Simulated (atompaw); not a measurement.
## Li: PAW (atompaw) pseudisation with PBE, non-relativistic reference atom.

Input for atompaw 4.2.0.5:

```
Li 3
GGA-PBE loggrid 1500 logderivrange -6 5 276
2 2 0 0 0 0
2 0 1
2 1 0
0 0 0
v
v
v
2
3.00 2.50 2.15 2.30
n
y
3.3
n
y
0.3
y
1.55
n
custom rrkj gramschmidtortho besselshape
3 -0.5 troulliermartins
0.55
3.00
3.00
3.00
3.00
3.00
PWSCFOUT
UPFDX 0.0125d0 UPFXMIN -7.d0 UPFZMESH 3.d0
END
```

Command:

```bash
atompaw < Li.input > Li.log
```

The program printed (summary file):

```
[... start of the log left out ...]
   Valence                  :      -14.90274408432472

 PAW parameters:
       lmax =            2
         rc =    3.0004496019213001
        irc =         1029
   rc_shape =    2.5027939010320344
    rc_vloc =    2.1617260322734877
    rc_core =    2.3018096740638101
   Vloc: Norm-conserving Troullier-Martins with l= 3;e=  -5.0000E-01
   Projector type: RRKJ pseudization + Gram-Schmidt ortho.
   Bessel compensation charge shape zeroed at   2.5028E+00

 Number of basis functions     6
 No.   n  nodes  l      Energy         Cp coeff         Occ
  1    1    0    0   -0.3810914E+01  0.1000000E+01  0.2000000E+01
  2    2    1    0   -0.2112336E+00  0.8339578E+00  0.1000000E+01
  3    2    0    1   -0.8011858E-01  0.1000000E+01  0.0000000E+00
  4  999    1    1    0.3300000E+01 -0.1607315E+02  0.0000000E+00
  5  999    0    2    0.3000000E+00  0.1000000E+01  0.0000000E+00
  6  999    1    2    0.1550000E+01 -0.5710992E+02  0.0000000E+00

 Eigenvalues of overlap operator (in the basis of projectors):
    1       -2.76898571E+06
    2        5.51400995E-01
    3        7.57353295E-01
    4        2.04831859E+01
    5        8.07333153E+01
    6        5.50628145E+03

The overlap operator has at least one negative eigenvalue!
It might be not positive definite...
Program is stopping.
This probably means that your projectors are too similar
or that your PAW basis is incomplete.
Advice: try to change your input parameters (f.i. : reference energies).
```

The run stopped because the overlap operator built from these waves and projectors is not positive definite.

The run took about 0.29 s on one core of a shared server CPU.
